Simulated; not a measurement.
Reaction (redistribution): `CB(O)Br` + `B[SiH2]COC` → `COB(C)O` + `B[SiH2]CBr`

Gas-phase electronic energies from the program, PBE0-D4/def2-TZVP geometries. CCSD(T)/CBS is the MP2 limit (def2-TZVPP, def2-QZVPP) plus CCSD(T) − MP2 in def2-TZVPP, frozen cores. Functionals use def2-TZVPP. For Br outer-core shells are correlated without core-valence functions, which leaves a few kJ/mol of doubt a bond. Scalar relativity is left out up to krypton. One conformer a species, not always the lowest.

`CB(O)Br`:

```xyz
8

C    -0.762    0.374   -0.620
B     0.401   -0.197    0.238
O     0.370   -0.184    1.582
Br    1.971   -0.966   -0.639
H    -1.569    0.765    0.001
H    -0.398    1.173   -1.273
H    -1.165   -0.398   -1.281
H     1.151   -0.567    1.993
```

`B[SiH2]COC`:

Cartesian coordinates in Å:
```
B -2.069 -0.939 -1.918
Si -0.391 -1.191 -0.840
C 0.055 0.328 0.193
O 1.234 0.085 0.920
C 1.616 1.179 1.709
H -2.718 0.066 -1.906
H -2.460 -1.828 -2.617
H 0.731 -1.508 -1.771
H -0.576 -2.368 0.059
H -0.782 0.571 0.869
H 0.175 1.201 -0.471
H 2.532 0.905 2.233
H 0.842 1.431 2.447
H 1.809 2.069 1.093
```

`COB(C)O`:

Z-matrix (Å, degrees):
```
C
O 1 1.408
H 1 1.090 2 107.9
H 1 1.094 2 111.3 3 -119.0
H 1 1.094 2 111.8 3 119.4
B 2 1.368 1 121.9 3 -171.4
O 6 1.364 2 116.5 1 -179.3
C 6 1.569 2 123.9 1 0.9
H 7 0.962 6 111.4 2 -0.0
H 8 1.090 6 111.5 2 -176.8
H 8 1.095 6 111.0 2 62.7
H 8 1.094 6 111.6 2 -55.5
```

`B[SiH2]CBr`:

Z-matrix (Å, degrees):
```
Si
C 1 1.884
B 1 2.011 2 113.4
H 1 1.490 2 108.5 3 121.2
H 1 1.490 2 108.6 3 -121.4
Br 2 1.946 1 110.8 3 -179.9
H 2 1.090 1 112.2 3 61.3
H 2 1.090 1 112.2 3 -61.1
H 3 1.196 1 123.7 2 0.5
H 3 1.197 1 119.1 2 -179.6
```

| level | ΔE (eV) |
| --- | --- |
| PBE-D4 | -0.71 |
| PBE0-D4 | -0.74 |
| ωB97M-V | -0.79 |
| PBE0 | -0.74 |
| MP2/def2-TZVPP | -0.82 |
| CCSD/def2-TZVPP | -0.82 |
| MP2/def2-QZVPP | -0.82 |
| SCS-MP2/def2-QZVPP | -0.83 |

Question: What does CCSD(T)/CBS give? (Best estimate.)

Answer: the program gave: -0.81 eV. The listed levels differ from it by 0.10, 0.07, 0.02, 0.07, -0.01, -0.01, -0.01, -0.02 eV.

Largest T1 diagnostic among the species: 0.012.

CCSD(T)/CBS has its own doubt, a few kJ/mol and more with outer-core shells, so smaller differences from it don't rank the levels.

Wall times of runs on species here (8 to 14 atoms): PBE-D4/def2-TZVPP single point (4 runs), 1.9 to 3.2 s each; PBE0-D4/def2-TZVPP single point (4 runs), 2.2 to 3.6 s each; wB97M-V/def2-TZVPP single point (4 runs), 9 to 14 s each; MP2/def2-QZVPP single point (4 runs), 17 to 33 s each; PBE0-D4/def2-TZVP vibrational analysis (2 runs), 96 s to 2.1 min each; CCSD(T)/def2-TZVPP single point (4 runs), 67 s to 4.7 min each. They ran on 2 to 4 threads of Arm Neoverse V1 or Arm Neoverse V2 (where recorded). Some hosts were shared, and the program was a development build.
